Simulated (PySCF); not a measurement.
One of the candidates below gave these computed data.

All candidates are C3H10OSSi2.

| technique | computed result |
| --- | --- |
| 1H NMR | chemical shifts (computed TMS as zero) by class: 5.98 (1 H), 5.81 (1 H), 5.52 (2 H), 5.13 (3 H), 1.98 (3 H) ppm [GIAO PBE0/pcSseg-1] |
| Dipole | 1.67 D [CAM-B3LYP/def2-SVPD] |
| UV, first state | lowest singlet excitation: 5.40 eV (230 nm, f = 0.083) [TDDFT CAM-B3LYP/def2-SVPD] |
| 13C NMR | chemical shifts (computed TMS as zero) by class: 131.5 (1 C), 128.5 (1 C), 22.9 (1 C) ppm [GIAO PBE0/pcSseg-1] |
| Polarisability | 110.5 au [CAM-B3LYP/def2-SVPD] |
| Triplet | lowest triplet excitation (Tamm–Dancoff): 3.89 eV [TDA CAM-B3LYP/def2-SVPD] |
| NMR, other nuclei | isotropic shieldings of nuclei other than C and H, by class: 313 (1 O), 379 (1 Si), 389 (1 Si), 539 (1 S) ppm [GIAO PBE0/pcSseg-1] |
| Rotational structure | rotational constants A, B, C: 1.527, 1.085, 0.724 GHz [GFN2-xTB] |

Gas-phase values; electronic properties from PySCF, density fitting. Levels stand in brackets. Geometry: GFN2-xTB, one conformer, isolated molecule. GFN2-xTB frequencies show an imaginary mode (28i cm⁻¹), so this geometry is no minimum at that level. NMR classes are plain means over equivalent atoms (diastereotopic ones count apart unless rotation or inversion swaps them), as if these changed places fast.

Question: Which candidate is it?
A. `C/C=C/S[SiH2]O[SiH3]`
B. `C=C[Si@H](C)S[SiH2]O`
C. `S[SiH2]O[SiH2]C1CC1`
D. `C=CC[Si@@H](O)[SiH2]S`
E. `COC[Si@H]1CS[SiH2]1`

Answer: A. It is `C/C=C/S[SiH2]O[SiH3]`. Numbering: `[CH3:1]/[CH:2]=[CH:3]/[S:4][SiH2:5][O:6][SiH3:7]`. Its formula, C3H10OSSi2, gives 1 degree of unsaturation: 0 rings and 1 π bond in the structure found. 3 carbons fall into 3 classes; from least to most shielded: alkene CH carbon [C2] (131.5 ppm), alkene CH carbon [C3] (128.5 ppm), allylic carbon [C1] (22.9 ppm). Hydrogen classes from least to most shielded: 1 H on an alkene CH carbon, C3 (5.98 ppm), 1 H on an alkene CH carbon, C2 (5.81 ppm), 2 H on an oxygen-bound silicon, Si5 (5.52 ppm, a mean of values up to 0.6 ppm apart in this geometry), 3 H on an oxygen-bound silicon, Si7 (5.13 ppm), 3 H on an allylic carbon, C1 (1.98 ppm). The other shieldings belong to: 313 ppm, siloxane oxygen [O6]; 379 ppm, oxygen-bound silicon [Si5]; 389 ppm, oxygen-bound silicon [Si7]; 539 ppm, sulfur bonded to C and Si [S4]. The optimised geometry has point group C1 and is an asymmetric top.

The others, at the same levels:
- `C=C[Si@H](C)S[SiH2]O` fails: its computed 13C shifts are 145.2 (1 C), 139.2 (1 C), 2.2 (1 C) ppm, 1H shifts are 6.62 (1 H), 6.53 (1 H), 6.35 (1 H), 5.63 (1 H), 5.62 (1 H), 5.32 (1 H), 1.48 (1 H), 0.26 (3 H) ppm and rotational constant A is 2.759 GHz (against 1.527 GHz).
- `COC[Si@H]1CS[SiH2]1` fails: its computed 13C shifts are 66.0 (1 C), 65.5 (1 C), 16.8 (1 C) ppm, 1H shifts are 5.43 (1 H), 5.33 (1 H), 5.32 (1 H), 3.62 (1 H), 3.47 (3 H), 3.29 (1 H), 2.41 (1 H), 2.41 (1 H) ppm and lowest singlet excitation is 5.02 eV (247 nm, f = 0.000) (against 5.40 eV).
- `S[SiH2]O[SiH2]C1CC1` fails: it has 2 carbon classes against 3; its computed 13C shifts are 2.6 (2 C), -1.2 (1 C) ppm, 1H shifts are 5.81 (2 H), 4.94 (2 H), 0.71 (2 H), 0.22 (2 H), 0.09 (1 H), -0.21 (1 H) ppm and rotational constant A is 2.885 GHz (against 1.527 GHz).
- `C=CC[Si@@H](O)[SiH2]S` fails: its computed 13C shifts are 142.1 (1 C), 120.7 (1 C), 29.1 (1 C) ppm, 1H shifts are 6.20 (1 H), 5.31 (1 H), 5.31 (1 H), 5.26 (1 H), 4.95 (1 H), 4.94 (1 H), 1.99 (1 H), 1.83 (1 H), 1.77 (1 H), -0.25 (1 H) ppm and rotational constant A is 2.785 GHz (against 1.527 GHz).

Each candidate is one conformer, not necessarily the lowest. The conformers computed, where there is a choice (atom-mapped SMILES and torsion angles):
- `[CH3:1]/[CH:2]=[CH:3]/[S:4][SiH2:5][O:6][SiH3:7]`: C2–C3–S4–Si5 -2°, C3–S4–Si5–O6 -58°, S4–Si5–O6–Si7 0°
- `[CH2:1]=[CH:2][Si@H:3]([CH3:4])[S:5][SiH2:6][OH:7]`: C1–C2–Si3–C4 122°, C2–Si3–S5–Si6 171°, Si3–S5–Si6–O7 169°, H–O7–Si6–S5 -4°
- `[CH3:1][O:2][CH2:3][Si@H:4]1[CH2:5][S:6][SiH2:7]1`: C1–O2–C3–Si4 -178°, O2–C3–Si4–C5 -175°
- `[SH:1][SiH2:2][O:3][SiH2:4][CH:5]1[CH2:6][CH2:7]1`: S1–Si2–O3–Si4 32°, Si2–O3–Si4–C5 54°, O3–Si4–C5–C6 96°, H–S1–Si2–O3 180°

The conformers of `C=CC[Si@@H](O)[SiH2]S` aren't listed.

Wall time of the runs with 17 atoms in the input: PBE0/pcSseg-1 NMR shielding (5 runs), 41 to 61 s each; TDDFT PBE0/def2-SVPD, 80 s; TDDFT B3LYP/def2-SVPD, 87 s; TDDFT CAM-B3LYP/def2-SVPD (2 runs), 62 s to 2 min each. They ran on one thread of Arm Neoverse V1 or Arm Neoverse V2 (where recorded). Each time covers all that its run computed. Some hosts were shared with other jobs, which can slow a run.
